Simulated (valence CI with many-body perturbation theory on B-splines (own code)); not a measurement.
# Fl81+: E2, M1 decay

Computed by valence CI with perturbative core correlation (CI+MBPT): five valence electrons over a frozen Dirac-Fock core [Ar] 3d10, radial functions for each j: 9 s, 9 p, 8 d, 6 f, 3 g, 1 h, with the one-electron correlation potential Σ1 (screened to all orders), the two-electron term Σ2, the three-electron term Σ3, Breit, model QED; selected single and double excitations, second order for the rest (own B-spline code, finite nucleus).

The last digits are not significant, and no measured levels were compared; by estimate large intervals hold to a few tenths of a per cent, small ones and those within an open d or f shell to about a per cent. Among the levels kept, up to 620 cm⁻¹ of a level comes from second order outside the variational space, and about a tenth of that is noise between levels of different J, which matters for small intervals. The start configuration was taken from a lighter ion of the sequence.

Lines 1 to 21 of 21 in falling wavelength, among levels below 1930.0 eV, chosen from the decays that carry over 1 % of a level's rate. Wavelengths and rates use the calculated energies. Electric multipoles are in the length gauge, E1 and E2 with the static RPA response of the core. Weak lines are less certain than strong ones. Lines between different terms over intervals too small for the method are left out, as are lines whose strength nearly cancels. The highest levels of a list are the least certain.

Levels are named by their leading jj configuration (3d3/2^4 stands for four electrons in 3d with j = 3/2), which in mixed levels can hold well under half, so a name can repeat and another be missing. Letters in brackets count levels of one name in rising energy.

```tsv
λ vac (nm)	Upper	Lower	Type	A (s⁻¹)	Branch %
6.675	(4s^2 4p1/2 4p3/2 4d5/2) J=9/2	(4s^2 4p1/2 4p3/2 4d3/2) J=7/2	M1	3.64e+07	1.2
1.205	(4s^2 4p1/2 4p3/2 4d5/2) J=7/2 [a]	(4s^2 4p1/2^2 4d5/2) J=5/2	M1	5.16e+09	50.5
1.205	(4s^2 4p1/2 4p3/2 4d5/2) J=7/2 [a]	(4s^2 4p1/2^2 4d5/2) J=5/2	E2	2.34e+08	2.3
1.193	(4s^2 4p1/2 4p3/2 4d5/2) J=9/2	(4s^2 4p1/2^2 4d5/2) J=5/2	E2	1.68e+09	54.7
1.188	(4s^2 4p1/2 4p3/2 4d3/2) J=5/2 [a]	(4s^2 4p1/2^2 4d3/2) J=3/2	M1	2.77e+09	4.4
1.188	(4s^2 4p1/2 4p3/2 4d3/2) J=5/2 [a]	(4s^2 4p1/2^2 4d3/2) J=3/2	E2	9.15e+08	1.5
1.186	(4s^2 4p1/2 4p3/2 4d3/2) J=1/2 [a]	(4s^2 4p1/2^2 4d3/2) J=3/2	M1	5.65e+09	9.1
1.185	(4s^2 4p1/2 4p3/2^2) J=3/2	(4s^2 4p1/2^2 4p3/2) J=3/2	M1	8.90e+09	90.7
1.185	(4s^2 4p1/2 4p3/2^2) J=3/2	(4s^2 4p1/2^2 4p3/2) J=3/2	E2	9.08e+08	9.2
1.177	(4s^2 4p1/2 4p3/2 4d3/2) J=7/2	(4s^2 4p1/2^2 4d3/2) J=3/2	E2	1.89e+09	8.9
1.175	(4s^2 4p1/2 4p3/2^2) J=5/2	(4s^2 4p1/2^2 4p3/2) J=3/2	E2	3.35e+09	15.3
1.175	(4s^2 4p1/2 4p3/2^2) J=5/2	(4s^2 4p1/2^2 4p3/2) J=3/2	M1	1.49e+09	6.8
1.161	(4s^2 4p1/2 4p3/2^2) J=1/2	(4s^2 4p1/2^2 4p3/2) J=3/2	M1	4.64e+09	65.5
1.161	(4s^2 4p1/2 4p3/2^2) J=1/2	(4s^2 4p1/2^2 4p3/2) J=3/2	E2	2.42e+09	34.1
0.7907	(4s 4p1/2^2 4p3/2 4d3/2) J=5/2 [a]	(4s^2 4p1/2^2 4p3/2) J=3/2	E2	7.40e+09	2.5
0.7893	(4s 4p1/2^2 4d3/2^2) J=3/2	(4s^2 4p1/2^2 4d3/2) J=3/2	E2	6.88e+09	2.4
0.7855	(4s 4p1/2^2 4p3/2 4d3/2) J=7/2	(4s^2 4p1/2^2 4p3/2) J=3/2	E2	1.36e+10	4.9
0.7842	(4s 4p1/2^2 4d3/2^2) J=5/2	(4s^2 4p1/2^2 4d3/2) J=3/2	E2	2.60e+10	7.5
0.7774	(4s 4p1/2^2 4d3/2^2) J=1/2	(4s^2 4p1/2^2 4d3/2) J=3/2	E2	1.89e+10	5.4
0.6893	(4s 4p1/2^2 4p3/2 4d5/2) J=1/2	(4s^2 4p1/2^2 4p3/2) J=3/2	E2	3.91e+10	1.3
0.6520	(4s^2 4p1/2 4p3/2 4f5/2) J=1/2	(4s^2 4p1/2^2 4p3/2) J=3/2	E2	4.57e+10	2.5
```

Timing: the run behind this needed 4 min of wall time on one thread of Arm Neoverse V1. The host was shared with other jobs, which can slow a run.
